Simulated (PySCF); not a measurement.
C₂H₄BFO₂, SMILES O[C@@H]1COB1F.

Geometry optimised at PBE-D3(BJ)/def2-SVP. The structure was generated by enumeration; whether it is a known compound was not checked. The values are those of a single conformer.

Computed with PBE-D3(BJ)/def2-SVP (PySCF 2.14.0).

Harmonic, unscaled wavenumbers; measured fundamentals usually lie a few per cent lower.

```csv
mode,ν (cm⁻¹),IR (km/mol),moving atoms (share of kinetic energy)
1,143,4.5,"O 46 %, H 24 %, C 17 %, F 13 %"
2,173,18.3,"O 33 %, H 28 %, F 24 %, C 10 %"
3,240,82.4,"H 69 %, O 21 %"
4,332,5.3,"C 23 %, O 21 %, F 19 %, B 19 %, H 18 %"
5,441,3.5,"C 31 %, O 27 %, H 23 %, F 12 %"
6,596,1.4,"O 31 %, F 27 %, C 25 %, B 11 %"
7,626,6.9,"B 44 %, O 22 %, F 19 %, H 12 %"
8,764,12.2,"C 29 %, O 26 %, H 21 %, B 16 %"
9,861,21.6,"C 45 %, H 33 %, O 15 %"
10,925,46.0,"C 45 %, O 29 %, H 21 %"
11,986,13.3,"C 66 %, H 27 %"
12,1080,58.6,"H 76 %, C 16 %"
13,1121,30.4,"H 69 %, C 14 %, O 13 %"
14,1130,124.0,"H 39 %, O 22 %, C 19 %, B 16 %"
15,1152,13.9,"H 50 %, C 22 %, B 18 %, O 11 %"
16,1238,6.9,"H 64 %, C 29 %"
17,1297,44.4,"H 55 %, C 17 %, B 16 %, O 10 %"
18,1373,26.3,"H 60 %, C 19 %, B 12 %, O 9 %"
19,1420,63.5,"H 79 %, B 11 %"
20,1494,311.2,"B 60 %, H 16 %, F 11 %"
21,2984,34.5,H 95 %
22,2995,8.8,H 92 %
23,3061,22.1,"H 90 %, C 10 %"
24,3719,30.6,H 94 %
```
